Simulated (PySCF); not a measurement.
C2H6B, charge +1, singlet, at a GFN2-xTB geometry (a state made from the parent by changing its charge), with bond 6-1 at 2.0 times its length; BLYP/6-31G in PySCF.

The PySCF input:
```python
from pyscf import gto, scf, dft

mol = gto.M(
    atom='''
C     1.466451   -0.103800    0.026186
B     0.000000    0.000000   -0.000000
C    -1.466451    0.103800   -0.026186
H     1.842185   -0.954529   -0.554860
H     1.962208    0.784280   -0.383778
H     2.263386   -0.358282    2.053564
H    -1.958855   -0.698401    0.536436
H    -1.877252    0.056299   -1.041823
H    -1.833204    1.043393    0.404150
''',
    basis='6-31g',
    charge=1,
    spin=0,
    verbose=4,
)

mf = dft.RKS(mol)
mf.xc = 'blyp'
mf.level_shift = 1.0
mf.max_cycle = 100
mf.kernel()
```

Task: Predict the main parts of the log of this PySCF run.

Result: 
```
PySCF version 2.14.0

[INPUT] verbose = 4
[INPUT] num. atoms = 9
[INPUT] num. electrons = 22
[INPUT] charge = 1
[INPUT] spin (= nelec alpha-beta = 2S) = 0
[INPUT] symmetry False subgroup None
[INPUT] Mole.unit = angstrom
[INPUT] Symbol           X                Y                Z      unit          X                Y                Z       unit  Magmom
[...]
nuclear repulsion = 58.9927499919384
number of shells = 27
number of NR pGTOs = 90
number of NR cGTOs = 39
basis = 6-31g
ecp = {}

******** <class 'pyscf.dft.rks.RKS'> ********
method = RKS
initial guess = minao
damping factor = 0
level_shift factor = 1.0
DIIS = <class 'pyscf.scf.diis.CDIIS'>
diis_start_cycle = 1
diis_space = 8
diis_damp = 0
SCF conv_tol = 1e-09
SCF conv_tol_grad = None
SCF max_cycles = 100
direct_scf = True
direct_scf_tol = 1e-13
XC library pyscf.dft.libxc version 7.1.2
    S. Lehtola, C. Steigemann, M. J. T. Oliveira, and M. A. L. Marques,  SoftwareX 7, 1–5 (2018)
XC functionals = blyp
    A. D. Becke,  Phys. Rev. A 38, 3098 (1988)
    C. Lee, W. Yang, and R. G. Parr,  Phys. Rev. B 37, 785 (1988)
    B. Miehlich, A. Savin, H. Stoll, and H. Preuss,  Chem. Phys. Lett. 157, 200 (1989)
radial grids:
    Treutler-Ahlrichs [JCP 102, 346 (1995); DOI:10.1063/1.469408] (M4) radial grids

becke partition: Becke, JCP 88, 2547 (1988); DOI:10.1063/1.454033
pruning grids: <function nwchem_prune>
grids dens level: 3
symmetrized grids: False
atomic radii adjust function: <function treutler_atomic_radii_adjust>
small_rho_cutoff = 0
Set gradient conv threshold to 3.16228e-05
Initial guess from minao.
tot grids = 101136
init E= -104.382721272902
[...]
cycle= 1 E= -104.010030050341  delta_E= 0.373  |g|= 0.586  |ddm|= 2.35
[...]
cycle= 2 E= -104.137860276892  delta_E= -0.128  |g|= 0.193  |ddm|= 0.563
[...]
cycle= 3 E= -104.151998655428  delta_E= -0.0141  |g|= 0.0999  |ddm|= 0.246
[...]
cycle= 4 E= -104.156166600936  delta_E= -0.00417  |g|= 0.065  |ddm|= 0.113
[...]
cycle= 5 E= -104.158056629762  delta_E= -0.00189  |g|= 0.0451  |ddm|= 0.0714
[...]
cycle= 6 E= -104.158940331087  delta_E= -0.000884  |g|= 0.0337  |ddm|= 0.044
[...]
cycle= 7 E= -104.159388209009  delta_E= -0.000448  |g|= 0.0264  |ddm|= 0.028
[...]
cycle= 8 E= -104.159635196734  delta_E= -0.000247  |g|= 0.0218  |ddm|= 0.0187
[...]
cycle= 9 E= -104.159801963886  delta_E= -0.000167  |g|= 0.0178  |ddm|= 0.013
[...]
cycle= 10 E= -104.159890007329  delta_E= -8.8e-05  |g|= 0.0156  |ddm|= 0.00918
[...]
cycle= 11 E= -104.159953856945  delta_E= -6.38e-05  |g|= 0.0136  |ddm|= 0.00676
[...]
cycle= 12 E= -104.160000029567  delta_E= -4.62e-05  |g|= 0.0118  |ddm|= 0.00515
[...]
cycle= 13 E= -104.160033890687  delta_E= -3.39e-05  |g|= 0.0102  |ddm|= 0.00404
[...]
cycle= 14 E= -104.16005777671  delta_E= -2.39e-05  |g|= 0.00893  |ddm|= 0.00322
[...]
cycle= 15 E= -104.160075213922  delta_E= -1.74e-05  |g|= 0.00783  |ddm|= 0.00261
[...]
cycle= 16 E= -104.160087346516  delta_E= -1.21e-05  |g|= 0.00692  |ddm|= 0.00209
[...]
cycle= 17 E= -104.160097317733  delta_E= -9.97e-06  |g|= 0.00602  |ddm|= 0.00178
[...]
cycle= 18 E= -104.160104640957  delta_E= -7.32e-06  |g|= 0.00528  |ddm|= 0.0015
[...]
cycle= 19 E= -104.160109923298  delta_E= -5.28e-06  |g|= 0.00468  |ddm|= 0.00124
[...]
cycle= 20 E= -104.16011391273  delta_E= -3.99e-06  |g|= 0.00417  |ddm|= 0.00105
[...]
cycle= 21 E= -104.160116959309  delta_E= -3.05e-06  |g|= 0.00371  |ddm|= 0.000887
[...]
cycle= 22 E= -104.160119303514  delta_E= -2.34e-06  |g|= 0.00331  |ddm|= 0.000757
[...]
cycle= 23 E= -104.160121078319  delta_E= -1.77e-06  |g|= 0.00298  |ddm|= 0.00065
[...]
cycle= 24 E= -104.160122450966  delta_E= -1.37e-06  |g|= 0.00269  |ddm|= 0.000555
[...]
cycle= 25 E= -104.160123544554  delta_E= -1.09e-06  |g|= 0.00243  |ddm|= 0.000482
[...]
cycle= 26 E= -104.160124426951  delta_E= -8.82e-07  |g|= 0.00219  |ddm|= 0.000421
[...]
cycle= 27 E= -104.160125129896  delta_E= -7.03e-07  |g|= 0.00197  |ddm|= 0.000367
[...]
cycle= 28 E= -104.160125690364  delta_E= -5.6e-07  |g|= 0.00178  |ddm|= 0.000324
[...]
cycle= 29 E= -104.160126145741  delta_E= -4.55e-07  |g|= 0.00161  |ddm|= 0.000288
[...]
cycle= 30 E= -104.16012650712  delta_E= -3.61e-07  |g|= 0.00146  |ddm|= 0.000252
[...]
cycle= 31 E= -104.160126796872  delta_E= -2.9e-07  |g|= 0.00132  |ddm|= 0.000222
[...]
cycle= 32 E= -104.160127031481  delta_E= -2.35e-07  |g|= 0.00119  |ddm|= 0.000198
[...]
cycle= 33 E= -104.160127219199  delta_E= -1.88e-07  |g|= 0.00108  |ddm|= 0.000173
[...]
cycle= 34 E= -104.160127371803  delta_E= -1.53e-07  |g|= 0.000982  |ddm|= 0.000154
[...]
cycle= 35 E= -104.160127497587  delta_E= -1.26e-07  |g|= 0.000892  |ddm|= 0.000141
[...]
cycle= 36 E= -104.160127598764  delta_E= -1.01e-07  |g|= 0.000811  |ddm|= 0.000124
[...]
cycle= 37 E= -104.160127681102  delta_E= -8.23e-08  |g|= 0.000732  |ddm|= 0.000109
[...]
cycle= 38 E= -104.160127750695  delta_E= -6.96e-08  |g|= 0.000663  |ddm|= 0.000102
[...]
cycle= 39 E= -104.160127808551  delta_E= -5.79e-08  |g|= 0.0006  |ddm|= 9.29e-05
[...]
cycle= 40 E= -104.160127855157  delta_E= -4.66e-08  |g|= 0.000543  |ddm|= 8.27e-05
[...]
cycle= 41 E= -104.160127893332  delta_E= -3.82e-08  |g|= 0.000492  |ddm|= 7.52e-05
[...]
cycle= 42 E= -104.160127924814  delta_E= -3.15e-08  |g|= 0.000446  |ddm|= 6.88e-05
[...]
cycle= 43 E= -104.160127950334  delta_E= -2.55e-08  |g|= 0.000403  |ddm|= 6.11e-05
[...]
cycle= 44 E= -104.160127971046  delta_E= -2.07e-08  |g|= 0.000365  |ddm|= 5.47e-05
[...]
cycle= 45 E= -104.160127987947  delta_E= -1.69e-08  |g|= 0.00033  |ddm|= 4.92e-05
[...]
cycle= 46 E= -104.160128001687  delta_E= -1.37e-08  |g|= 0.000299  |ddm|= 4.44e-05
[...]
cycle= 47 E= -104.160128012936  delta_E= -1.12e-08  |g|= 0.000272  |ddm|= 4e-05
[...]
cycle= 48 E= -104.160128022158  delta_E= -9.22e-09  |g|= 0.000246  |ddm|= 3.61e-05
[...]
cycle= 49 E= -104.160128029739  delta_E= -7.58e-09  |g|= 0.000223  |ddm|= 3.26e-05
[...]
cycle= 50 E= -104.160128035995  delta_E= -6.26e-09  |g|= 0.000202  |ddm|= 2.97e-05
[...]
cycle= 51 E= -104.16012804117  delta_E= -5.17e-09  |g|= 0.000183  |ddm|= 2.7e-05
[...]
cycle= 52 E= -104.160128045416  delta_E= -4.25e-09  |g|= 0.000166  |ddm|= 2.45e-05
[...]
cycle= 53 E= -104.160128048904  delta_E= -3.49e-09  |g|= 0.00015  |ddm|= 2.23e-05
[...]
cycle= 54 E= -104.160128051756  delta_E= -2.85e-09  |g|= 0.000136  |ddm|= 2.01e-05
[...]
cycle= 55 E= -104.160128054104  delta_E= -2.35e-09  |g|= 0.000123  |ddm|= 1.83e-05
[...]
cycle= 56 E= -104.160128056012  delta_E= -1.91e-09  |g|= 0.000111  |ddm|= 1.64e-05
[...]
cycle= 57 E= -104.160128057573  delta_E= -1.56e-09  |g|= 0.000101  |ddm|= 1.49e-05
[...]
cycle= 58 E= -104.160128058844  delta_E= -1.27e-09  |g|= 9.14e-05  |ddm|= 1.34e-05
[...]
cycle= 59 E= -104.160128059898  delta_E= -1.05e-09  |g|= 8.27e-05  |ddm|= 1.22e-05
[...]
cycle= 60 E= -104.160128060755  delta_E= -8.57e-10  |g|= 7.49e-05  |ddm|= 1.1e-05
[...]
cycle= 61 E= -104.160128061457  delta_E= -7.02e-10  |g|= 6.78e-05  |ddm|= 9.92e-06
[...]
cycle= 62 E= -104.160128062035  delta_E= -5.78e-10  |g|= 6.14e-05  |ddm|= 9.02e-06
[...]
cycle= 63 E= -104.160128062508  delta_E= -4.73e-10  |g|= 5.56e-05  |ddm|= 8.17e-06
[...]
cycle= 64 E= -104.160128062896  delta_E= -3.88e-10  |g|= 5.04e-05  |ddm|= 7.39e-06
[...]
cycle= 65 E= -104.160128063214  delta_E= -3.18e-10  |g|= 4.56e-05  |ddm|= 6.69e-06
[...]
cycle= 66 E= -104.160128063475  delta_E= -2.61e-10  |g|= 4.13e-05  |ddm|= 6.05e-06
[...]
cycle= 67 E= -104.160128063688  delta_E= -2.13e-10  |g|= 3.74e-05  |ddm|= 5.47e-06
[...]
cycle= 68 E= -104.160128063863  delta_E= -1.75e-10  |g|= 3.38e-05  |ddm|= 4.96e-06
[...]
cycle= 69 E= -104.160128064007  delta_E= -1.43e-10  |g|= 3.06e-05  |ddm|= 4.5e-06
[...]
Extra cycle  E= -104.16012805178  delta_E= 1.22e-08  |g|= 0.000153  |ddm|= 0.000217
SCF not converged.
SCF energy = -104.16012805178
```

The run did not converge; its last values are not results.
